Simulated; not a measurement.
One change: `[OH][Al]([OH])[O][SiH3]` becomes `C[O][Al]([OH])[O][SiH3]`.

PBE0-D4/def2-TZVP geometries, multiplicity 1. Each molecule was computed in one conformer, which needn't be the lowest.

| property | `[OH][Al]([OH])[O][SiH3]` |
| --- | --- |
| HOMO energy (PBE0/def2-TZVPP) / eV | -8.74 |
| LUMO energy (PBE0/def2-TZVPP) / eV | -0.66 |
| size of the dipole moment (ωB97M-V/def2-TZVPP) / D | 1.29 |
| LUMO energy (PBE/def2-TZVPP) / eV | -1.53 |
| HOMO energy (PBE/def2-TZVPP) / eV | -7.28 |
| HOMO–LUMO gap (PBE0/def2-TZVPP) / eV | 8.07 |

(1) Give the same properties after the change, and the shifts. (An estimate is asked.)

## Answers

(1) Computed: 
```
                                          property  `C[O][Al]([OH])[O][SiH3]`  shift
                HOMO energy (PBE0/def2-TZVPP) / eV                      -8.21   0.53
                LUMO energy (PBE0/def2-TZVPP) / eV                      -0.58   0.08
size of the dipole moment (ωB97M-V/def2-TZVPP) / D                       1.48   0.19
                 LUMO energy (PBE/def2-TZVPP) / eV                      -1.46   0.07
                 HOMO energy (PBE/def2-TZVPP) / eV                      -6.66   0.62
              HOMO–LUMO gap (PBE0/def2-TZVPP) / eV                       7.64  -0.43
```

With PBE0 the HOMO rises by 0.53 eV and the LUMO rises by 0.08 eV, so the gap narrows by about 0.45 eV. PBE moves the HOMO by 0.62 eV and ωB97M-V by 0.41 eV. Dipoles are sizes alone; their direction can turn.

Positive LUMOs are unbound, so they and the gaps depend on the basis.

Wall-clock times of runs on species here (10 to 13 atoms): PBE0-D4/def2-TZVPP single point (2 runs), 2.9 to 4.4 s each on 2 threads, plus one NVIDIA H100 GPU for one of the runs; PBE0-D4/def2-TZVP vibrational analysis, 93 s on one NVIDIA H100 GPU, with 2 threads. The processor was AMD EPYC 7R13. The hosts and some GPUs were shared, and the program was a development build.
